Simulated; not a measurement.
Series: metal phthalocyanines. Gas-phase values, no solvent. Each species was relaxed from one start; no search for lower structures was made at this level. Multiplicities of some members were assumed. In the def2 sets, heavy atoms carry core potentials.

The numbers are results of PBE0-D3(BJ)/def2-SVP // PBE-D3(BJ)/def2-SVP, not measurements. All candidates: neutral, multiplicity 1.

```
Property         Result
-------------  --------
dipole moment    3.17 D
LUMO           -3.22 eV
HOMO–LUMO gap   2.29 eV
```

Question: Identify which member has these values.
A. chloroaluminium phthalocyanine
B. Pd phthalocyanine
C. tin(II) phthalocyanine
D. Mg phthalocyanine

Answer: A, chloroaluminium phthalocyanine. The others give tin(II) phthalocyanine: 0.46 D, -3.10 eV, 2.28 eV; Pd phthalocyanine: 0.00 D, -2.99 eV, 2.47 eV; Mg phthalocyanine: 0.00 D, -3.02 eV, 2.33 eV
